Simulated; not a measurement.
## Telling isomers of H8N2Si2 apart by their spectra

These gas-phase data were calculated for one isomer of H8N2Si2 at PBE0-D4/def2-SVP (harmonic, unscaled wavenumbers; equilibrium rotational constants with average atomic masses):

* rotational constants: 13.95, 1.835, 1.754 GHz
* all wavenumbers above 1500 cm⁻¹: 3722, 3617, 3602, 2248, 2218, 2211, 2201, 2200, 1538

Candidates:

(1) `N[SiH2]N[SiH3]`, a singlet
(2) `N[SiH](N)[SiH3]`, a singlet

Question: Assign the data to one candidate and say why.

Answer: Candidate (1). 3 modes lie between 3250 and 3800 cm⁻¹, one for each N–H bond, while (2) has 4.

The same quantities for all candidates:

|  | rotational constants (GHz) | wavenumbers above 1500 cm⁻¹ | E above the lowest, PBE0-D4/def2-SVP (kcal/mol) |
| --- | --- | --- | --- |
| (1) | 13.95, 1.835, 1.754 | 3722, 3617, 3602, 2248, 2218, 2211, 2201, 2200, 1538 | 0.0 |
| (2) | 5.786, 2.734, 2.091 | 3721, 3711, 3615, 3603, 2213, 2207, 2198, 2160, 1539, 1534 | 11.3 |

Harmonic stretches to hydrogen usually lie a few per cent above observed fundamentals. Each candidate is one conformer. Programs: an electronic-structure code.

Timing: 4 timed runs behind this (inputs of 12 atoms) needed 25 s to 2.3 min of wall time each, on 2 threads of Arm Neoverse V1. Launch command: `dft run input.yaml --threads 2 --pin off --max-ram 5220MiB --events-out events.jsonl --progress --plain --runs-dir runs`. The hosts were shared with other jobs. The program was a development build.
